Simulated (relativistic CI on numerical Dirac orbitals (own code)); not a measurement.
**Radial parameters of U69+**

These numbers are calculated, not measured: Dirac-Coulomb-Breit CI, orbitals from a KLI potential per configuration, QED by a radiative potential, unscaled Slater integrals (own radial code, finite nucleus).

Slater integrals F^k, G^k are unscaled and averaged over j, outside the closed core [Ne]; ζ comes from projecting the Hamiltonian with its Breit term on Σ l·s of the shell.

- 3s2 3p6 3d5: F^2(3d,3d) = 788430, F^4(3d,3d) = 509490, ζ(3d) = 647060 cm⁻¹; <r>(3d) = 0.1296, <r^2>(3d) = 0.01945 (bohr units).
- 3s2 3p5 3d6: ζ(3p) = 5.1973e+06, F^2(3d,3d) = 787670, F^4(3d,3d) = 508970, F^2(3p,3d) = 683300, G^1(3p,3d) = 724550, G^3(3p,3d) = 483420, ζ(3d) = 643380 cm⁻¹; <r>(3p) = 0.1431, <r^2>(3p) = 0.02386, <r>(3d) = 0.1297, <r^2>(3d) = 0.01949 (bohr units).
- 3s2 3p4 3d7: F^2(3p,3p) = 672810, ζ(3p) = 5.1961e+06, F^2(3d,3d) = 786890, F^4(3d,3d) = 508440, F^2(3p,3d) = 682950, G^1(3p,3d) = 724610, G^3(3p,3d) = 483330, ζ(3d) = 639710 cm⁻¹; <r>(3p) = 0.1431, <r^2>(3p) = 0.02388, <r>(3d) = 0.1298, <r^2>(3d) = 0.01952 (bohr units).

**Question.** Give the Racah parameters of the d shell in 3s2 3p6 3d5.

**Answer.** B = F²/49 − 5F⁴/441 = 10314 cm⁻¹ and C = 35F⁴/441 = 40436 cm⁻¹.

Averages of the first 10 configurations, taken without configuration mixing, which lowers the lowest level and can move excited configurations by several eV; other configurations of the list can lie among them:

```
 Configuration  Parity  States  Average energy above the lowest level (eV)
   3s2 3p6 3d5    even     252                                       410.8
   3s2 3p5 3d6     odd    1260                                      1295.0
   3s2 3p4 3d7    even    1800                                      2190.3
    3s 3p6 3d6    even     420                                      2270.5
       3p6 3d7    even     120                                      4145.0
    3s 3p5 3d7     odd    1440                                      3152.5
3s2 3p6 3d4 4s    even     420                                      3523.1
3s2 3p6 3d4 4p     odd    1260                                      3897.4
3s2 3p4 3d6 4s    even    6300                                      5277.4
3s2 3p5 3d5 4s     odd    3024                                      4394.7
```

The run behind this took 2.2 s of wall time on one thread (processor not recorded).
